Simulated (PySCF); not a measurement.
**Property card for In(CNMe)Me3 (`C[N+]#[C-]->[In]([CH3])([CH3])[CH3]`)**

Species: In(CNMe)Me3, C₅H₁₂InN.
Cartesian coordinates in Å at the PBE0-D3(BJ)/def2-SVP level; atoms count from 1:
```xyz
19
C5H12InN angstrom
In     0.013    0.004   -1.262
C      0.054   -0.015    1.214
N      0.025   -0.018    2.377
C     -0.021   -0.021    3.785
H      0.483    0.874    4.176
H      0.481   -0.919    4.172
H     -1.068   -0.021    4.121
C      2.179    0.015   -1.561
H      2.411   -0.048   -2.636
H      2.654   -0.846   -1.066
H      2.633    0.939   -1.172
C     -1.090    1.882   -1.458
H     -1.164    2.168   -2.519
H     -0.581    2.702   -0.927
H     -2.114    1.791   -1.063
C     -1.089   -1.872   -1.486
H     -2.058   -1.827   -0.966
H     -0.519   -2.727   -1.091
H     -1.290   -2.068   -2.551
```

PBE0-D3(BJ)/def2-SVP geometry optimisation, gas phase, def2 core potentials past Kr (PySCF):

```
Rotational constants A, B, C : 2.125, 0.751, 0.750 GHz
```

From PBE0/def2-SVPD ground state and vertical TDDFT (core frozen in the response) (PySCF):

```
Dipole moment                            : 6.89 D
HOMO energy                              : -6.30 eV
LUMO energy                              : -0.59 eV
HOMO–LUMO gap                            : 5.71 eV
Lowest singlet excitation                : 4.69 eV (264 nm, f = 0.002)
Lowest triplet excitation (Tamm–Dancoff) : 4.56 eV
Static isotropic polarisability          : 112.5 au
```

**KT2/pcSseg-1 (def2-TZVP on In) ground state and GIAO shieldings (PySCF)**

```
13C chemical shifts (computed TMS as zero) by class         : 148.5 (C2), 26.5 (C4), -10.5 (C8/C12/C16) ppm
1H chemical shifts (computed TMS as zero) by class          : 3.33 (H5/H6/H7), -0.37 (H9/H10/H11/H13/H14/H15/H17/H18/H19) ppm
Isotropic shieldings of nuclei other than C and H, by class : 93 (N3) ppm
```

Monoisotopic mass from the formula: 201.0009 u.

In wavenumbers S1 is 37800 cm⁻¹ (1 eV = 8065.54 cm⁻¹). The rotational constants are those of a nearly prolate symmetric top. With B = h/(8π²I), that is 505.379 GHz u Å² over I, the principal moments of inertia are 237.8, 672.9 and 674.1 u Å² (most abundant isotopes). No computed singlet falls in the visible range (750 to 380 nm, 1.65 to 3.26 eV); S1 lies 1.43 eV above its blue end. The polarisability is 16.67 Å³ as a volume (1 au = 0.148185 Å³). The vertical singlet–triplet gap S1 − T1 is 0.13 eV (TDDFT singlet less Tamm–Dancoff triplet). S1 lies 1.02 eV below the HOMO–LUMO gap. The dipole equals about 23.0 × 10⁻³⁰ C·m (1 D = 3.33564 × 10⁻³⁰ C·m).

Atoms past krypton carry effective core potentials; spin–orbit coupling is left out. Atoms bound to In lack the heavy atom's spin–orbit term in their shielding, so their NMR values are less reliable. NMR classes are plain means over equivalent atoms (diastereotopic ones count apart unless rotation or inversion swaps them), as if these changed places fast; in this geometry the members of some classes differ.

For the geometry optimisation (PBE0-D3(BJ)/def2-SVP), the run took 6.9 min wall, 5.1 min CPU on an Intel Xeon at 2.50 GHz with one thread (shared host), and the process peaked at 0.72 GiB of memory.
